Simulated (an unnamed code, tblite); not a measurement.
Cost and result up the ladder for Ag(CO)(vinyl) (C₃H₃AgO) (8 atoms). The state is a singlet with charge 0. Geometry: r2SCAN-D4/def2-SVP.

Cartesian coordinates in Å:
```
Ag 0.113 1.112 0.316
C 0.379 2.685 1.537
O 0.525 3.560 2.245
C -0.165 -0.505 -0.906
C -0.173 -1.793 -0.514
H -0.324 -0.339 -1.985
H -0.026 -2.098 0.530
H -0.328 -2.622 -1.223
```

The unnamed code on 4 threads of Arm Neoverse V2 on a shared host; xTB runs through tblite. Times are rough, summed over both states, and most runs start from the orbitals of an earlier one. PBE-QIDH/def2-TZVP serves as the yardstick here, not as an exact answer. Differences are given only for rows in sets of like size (and for xTB, whose basis is part of the method), since another set adds its own error. The other state is a triplet at its own geometry, which has other bonds, so the gap mixes isomer and spin.

In the def2 sets Ag takes a core potential, while STO-3G treats all electrons; there is no spin–orbit coupling. The xTB rows come from tblite. B3LYP takes the VWN-RPA correlation. HSE06 is defined as in plane-wave codes, on full-range PBE exchange. Correlated methods freeze 4 core orbitals; core or outer-core shells of Ag are correlated, in sets that lack core-valence functions.

Correlated methods converge slowly with the basis.

xTB has no spin-polarisation term.

```tsv
level	functions	wall time	triplet − singlet (eV)	difference from PBE-QIDH/def2-TZVP (eV)	remarks
GFN2-xTB	28	–	2.47	-0.03	–
GFN1-xTB	31	–	2.45	-0.05	–
HF/STO-3G	50	0.65 s	1.52	–	spin-contaminated (⟨S²⟩ 2.19) (triplet)
LDA (SPW92)/def2-TZVP	182	2 s	2.25	-0.25	–
revPBE-D4/def2-TZVP	182	3.4 s	2.20	-0.30	–
PBE-D4/def2-TZVP	182	3.5 s	2.20	-0.30	–
B3LYP-D4/def2-TZVP	182	4.4 s	2.43	-0.07	–
HSE06-D4/def2-TZVP	182	4.9 s	2.27	-0.23	–
PBE0-D4/def2-TZVP (with forces)	182	5.2 s	2.28	-0.22	–
r2SCAN-D4/def2-TZVP	182	7.5 s	2.04	-0.46	–
RPA@PBE/def2-TZVP	182	7.5 s	2.55	0.05	test for broken spin undecided (singlet)
PBE-QIDH/def2-TZVP	182	8.4 s	2.50	0.00	test for broken spin undecided (singlet)
```
